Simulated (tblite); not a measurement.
Run record: tight-binding relaxation, `CSc1c[n]([GeH3])nc1C=O`.

Computed with GFN2-xTB geometry optimisation, gas phase (tblite 0.8.0). Start geometry: from a force field or distance geometry. The input is one job of a driver script: a line of settings, then coordinates in Å.

Command:
```bash
OMP_NUM_THREADS=1 python probes_run.py task.json out
```

Input:
```
{"job": {"kind": "relax", "xc": "GFN2-xTB", "basis": "xTB"}, "charge": 0, "multiplicity": 1}
C      2.841600     0.687800     0.698600
S      2.446200    -0.261100    -0.809800
C      0.699500    -0.308200    -0.461000
C     -0.249000     0.619900    -0.889100
N     -1.447400     0.210200    -0.410900
Ge    -3.058100     1.132600    -0.630100
N     -1.321100    -0.899900     0.280900
C     -0.011500    -1.239100     0.267000
C      0.539300    -2.429200     0.932100
O     -0.224400    -3.206300     1.574200
H      3.923500     0.868900     0.744400
H      2.519000     0.120400     1.603800
H      2.302600     1.669600     0.682100
H     -0.067500     1.504400    -1.468900
H     -3.042400     1.902400    -1.976000
H     -4.233500     0.127000    -0.599700
H     -3.218700     2.148100     0.538000
H      1.593200    -2.641200     0.879500
```

Output:
```
step      E/eV     max force
  0    -811.34353    4.702
  1    -811.49049    5.075
  2    -811.63566    0.917
  3    -811.66620    0.502
  4    -811.70313    0.391
  5    -811.71729    0.450
  6    -811.73844    0.356
  7    -811.74900    0.252
  8    -811.75727    0.199
  9    -811.76271    0.270
... (109 lines left out)
119    -811.82535    0.022
120    -811.82546    0.023
121    -811.82557    0.023
122    -811.82567    0.027
123    -811.82576    0.030
124    -811.82588    0.027
125    -811.82602    0.023
126    -811.82611    0.015
127    -811.82615    0.012
128    -811.82616    0.008
```

«max force» is the largest atomic force in eV/Å.

Question: From which step on does the largest force stay under 0.1 eV/Å, and how much energy is left to gain from there?

Answer: From step 29 (0.071 eV/Å), 21.9 meV above the end.

Main results: energy lowered by 11.1 kcal/mol over 128 steps; largest atomic force 0.008 eV/Å at the end.

Question: Where do the atoms end?

Answer: 0.358 Å rms from the input after alignment:
```
atom  x, y, z in Å
C1     2.9781    0.4346    0.8093
S2     2.4148   -0.0881   -0.8453
C3     0.6789   -0.0999   -0.5495
C4    -0.2614    0.7547   -1.0760
N5    -1.4592    0.3911   -0.5746
Ge6   -3.2163    0.9764   -0.6405
N7    -1.3408   -0.6419    0.2526
C8    -0.0579   -0.9802    0.2865
C9     0.4695   -2.1144    1.0360
O10   -0.1254   -2.7766    1.8437
H11    4.0611    0.3718    0.7976
H12    2.5699   -0.2293    1.5648
H13    2.6640    1.4592    0.9874
H14   -0.1591    1.5687   -1.7666
H15   -3.3083    1.8722   -1.8345
H16   -4.0007   -0.2772   -0.7413
H17   -3.4414    1.7193    0.6325
H18    1.5255   -2.3340    0.7730
```

Question: How long does this job take on one thread of an Arm Neoverse V1, shared host with 64 logical CPUs at a one-minute load of 29?

Answer: About 1.1 s.
Labels such as C1 count atoms from 1, the log's own numbers from 0.
